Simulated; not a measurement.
Isolated molecules relaxed with PBE0-D4/def2-TZVP; ΔE leaves out vibrations. CCSD(T)/CBS is the MP2 limit (def2-TZVPP, def2-QZVPP) plus CCSD(T) − MP2 in def2-TZVPP, frozen cores. This one scheme is used for every species. Functionals use def2-TZVPP. B3LYP here is the variant with VWN-RPA as its local correlation; programs differ in this. One conformer a species, not always the lowest.

`[F][AlH][CH2]S` + CH₃OH → `C[O][AlH][F]` + CH₃SH  (ligand exchange at the Al–C bond)

```
         level  ΔE (kJ/mol)
      B3LYP-D4       -147.7
CCSD/CBS(def2)       -144.9
```

What does CCSD(T)/CBS give? (An estimate is asked.)

Computed: -143.0 kJ/mol. The listed levels differ from it by -4.7, -1.9 kJ/mol.

Largest T1 diagnostic among the species: 0.013.

At CCSD(T), def2-SVP lies −8.0 kJ/mol from the extrapolated value and def2-TZVPP −2.4 kJ/mol. Leaving LDA and LC-ωPBE aside and taking each functional with its dispersion term where it has one, the values, not all of them listed here, spread over 17.2 kJ/mol, from BHLYP-D4 to revPBE-D4.

CCSD(T)/CBS has its own doubt, a few kJ/mol and more with outer-core shells, so smaller differences from it don't rank the levels.

Wall times of runs on species here (6 to 8 atoms): CCSD(T)/def2-SVP single point (4 runs), 0.2 to 3.7 s each; PBE0-D4/def2-TZVP vibrational analysis (4 runs), 7.5 s to 2.5 min each. They ran on 2 to 4 threads of Arm Neoverse V1 or Intel Xeon 6975P-C (where recorded). Some hosts were shared, and the program was a development build.
